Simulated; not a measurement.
Results of a calculation; reference values are marked as such.
Question: Bk VI, configuration [Rn] 5f6. Level of theory: Dirac Kohn-Sham, BLYP, spin-unpolarised, spherical densities, point nucleus; open shells are shared between the two j in proportion to 2j + 1 (a radial shooting solver on a logarithmic mesh with Libxc functionals). Some entries of the table are withheld. Estimate them.

orbital,occ.,eigenvalue (hartree),<r> (bohr)
1s1/2,2,-4854.033,0.01257
2s1/2,2,-927.0925,0.05193
2p1/2,2,-895.1299,(1)
2p3/2,4,-711.2540,(2)
3s1/2,2,-239.7069,0.1356
3p1/2,2,-225.2563,0.1270
3p3/2,4,-182.2938,0.1467
3d3/2,4,-160.0551,0.1260
3d5/2,6,-151.6271,0.1317
4s1/2,2,-64.67806,0.2933
4p1/2,2,-58.08308,0.2909
4p3/2,4,-46.58094,0.3288
4d3/2,4,-36.28578,0.3234
4d5/2,6,-34.21474,0.3344
4f5/2,6,-20.65616,(3)
4f7/2,8,-20.09245,(4)
5s1/2,2,(5),(6)
5p1/2,2,-13.84769,0.6205
5p3/2,4,-10.93507,0.6996
5d3/2,4,-7.05861,(7)
5d5/2,6,-6.62030,(8)
6s1/2,2,-4.14673,(9)
6p1/2,2,-3.31015,1.396
6p3/2,4,-2.76059,1.592
5f5/2,2.57143,-2.38562,1.065
5f7/2,3.42857,-2.31956,1.088

Answer: 
(1) 2p1/2 <r> (bohr): 0.04175
(2) 2p3/2 <r> (bohr): 0.05270
(3) 4f5/2 <r> (bohr): 0.3189
(4) 4f7/2 <r> (bohr): 0.3242
(5) 5s1/2 eigenvalue (hartree): -16.50973
(6) 5s1/2 <r> (bohr): 0.6004
(7) 5d3/2 <r> (bohr): 0.7677
(8) 5d5/2 <r> (bohr): 0.7943
(9) 6s1/2 <r> (bohr): 1.278

Timing: the run behind this took 0.21 s of wall time on one thread (processor not recorded).
